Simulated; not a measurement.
Reaction (ligand exchange at the Al–O bond): `CC[O][AlH2]` + `CB(N)F` → `CB(F)[NH][AlH2]` + `CCO`

Calculated with an electronic-structure code (gas phase, PBE0-D4/def2-TZVP geometries, no zero-point term in ΔE). CCSD(T)/CBS adds triple-zeta CCSD(T) − MP2 to the extrapolated MP2 energy (def2 sets, frozen cores). Functionals use def2-TZVPP. B3LYP here is the variant with VWN-RPA as its local correlation; programs differ in this. Each species was taken in one conformer, which may not be the lowest. Close contacts that the SMILES don't draw, and that count in the energies: Al···F 2.01 Å in `CB(F)[NH][AlH2]`.

```
             level  ΔE (kJ/mol)  difference from CCSD(T)/CBS
       LDA (SPW92)         43.3                         -0.5
         revPBE-D4         48.9                          5.1
           BLYP-D4         58.9                         15.1
         r2SCAN-D4         45.9                          2.1
           PBE0-D4         46.4                          2.6
          B3LYP-D4         56.6                         12.8
        r2SCANh-D4         45.9                          2.1
           ωB97M-V         46.1                          2.3
               PBE         48.9                          5.1
             BHLYP         57.6                         13.8
           LC-ωPBE         46.1                          2.3
RPA@PBE/def2-TZVPP         44.3                          0.5
       HF/def2-SVP         58.2                         14.4
    MP2/def2-TZVPP         47.3                          3.5
   CCSD/def2-TZVPP         48.8                          5.0
     HF/def2-QZVPP         62.5                         18.7
       CCSD(T)/CBS         43.8                            0
```

Largest T1 diagnostic among the species: 0.012.

In def2-TZVPP, CCSD(T) changes the Hartree–Fock value by −17.2 kJ/mol (the triples alone add −2.6 kJ/mol) and MP2 changes it by −16.1 kJ/mol. Leaving LDA and LC-ωPBE aside and taking each functional with its dispersion term where it has one, the values spread over 13.0 kJ/mol, from r2SCANh-D4 to BLYP-D4. LDA lies −5.6 kJ/mol from PBE without D4.

CCSD(T)/CBS has its own doubt, a few kJ/mol and more with outer-core shells, so smaller differences from it don't rank the levels.

Wall-clock times of runs on species here (9 to 11 atoms): BLYP-D4/def2-TZVPP single point (4 runs), 1.6 to 3.1 s each; PBE-D4/def2-TZVPP single point (4 runs), 1.9 to 3.7 s each; r2SCANh-D4/def2-TZVPP single point (4 runs), 3 to 7.5 s each; r2SCAN-D4/def2-TZVPP single point (4 runs), 3.2 to 7.5 s each; MP2/def2-QZVPP single point (4 runs), 13 to 35 s each; PBE0-D4/def2-TZVP vibrational analysis (4 runs), 63 s to 3.3 min each. They ran on 2 to 4 threads of AMD EPYC 7R13 or Arm Neoverse V2 (where recorded). Some hosts were shared, and the program was a development build.
